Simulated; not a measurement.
The numbers below are computed, except where a source is named.
Species: the radium ion Ra4+. Configuration: [Xe] 4f14 5d9.5 6s2 6p4.5 (fractional occupations, a model configuration).

Level of theory: Dirac Kohn-Sham, PBEsol, spin-unpolarised, spherical densities, point nucleus; open shells fill j = l - 1/2 first (a radial shooting solver on a logarithmic mesh with Libxc functionals).

Energy parts (eV):
| part | energy |
|---|---|
| total | -681361.45 |
| kinetic | 817326.41 |
| electron-nucleus | -1740574.84 |
| Hartree | 253694.62 |
| exchange-correlation | -11807.64 |

Orbitals (lengths in bohr, moments of r in powers of bohr; r(90%) holds 90 % of the orbital's charge):
orbital  occ.  eigenvalue (eV)  r(90%)   <1/r>  small-component weight
1s1/2       2        -104030.8  0.0268   113.8                1.15e-01
2s1/2       2        -19132.34  0.0953   28.48                2.69e-02
2p1/2       2        -18420.57  0.0829   28.39                2.70e-02
2p3/2       4        -15345.49  0.0957   21.64                2.32e-02
3s1/2       2        -4775.602   0.232   10.40                9.15e-03
3p1/2       2        -4453.300   0.224   10.30                9.10e-03
3p3/2       4        -3753.317   0.248   8.521                7.99e-03
3d3/2       4        -3235.790   0.223   8.425                7.88e-03
3d5/2       6        -3090.666   0.229   8.051                7.60e-03
4s1/2       2        -1201.979   0.493   4.445                3.26e-03
4p1/2       2        -1059.034   0.498   4.332                3.16e-03
4p3/2       4        -880.6993   0.548   3.719                2.73e-03
4d3/2       4        -650.9533   0.561   3.534                2.52e-03
4d5/2       6        -617.8363   0.577   3.402                2.42e-03
4f5/2       6        -316.9896   0.601   3.113                2.07e-03
4f7/2       8        -308.7510   0.610   3.064                2.03e-03
5s1/2       2        -281.7698    1.03   1.934                9.90e-04
5p1/2       2        -228.5083    1.09   1.820                9.00e-04
5p3/2       4        -189.0132    1.21   1.596                7.60e-04
5d3/2       4        -111.6003    1.42   1.365                5.79e-04
5d5/2     5.5        -105.9120    1.46   1.318                5.48e-04
6s1/2       2         -70.9698    2.28  0.8195                2.40e-04
6p1/2       2         -55.7521    2.54  0.7314                1.96e-04
6p3/2     2.5         -48.8061    2.80  0.6522                1.63e-04

The highest occupied level is 6p3/2 at -48.806 eV. The density falls to 0.001 e/bohr^3 at r = 3.54 bohr. Summed over all electrons, <r^2> = 45.88 bohr^2, which gives a Langevin (diamagnetic) susceptibility term of -36.3 x 10^-6 cm^3/mol.

Run on one thread of a shared host, so times are rough (Arm Neoverse N1): 0.24 s of CPU time, 0.25 s wall, 14 iterations on 2516 mesh points.
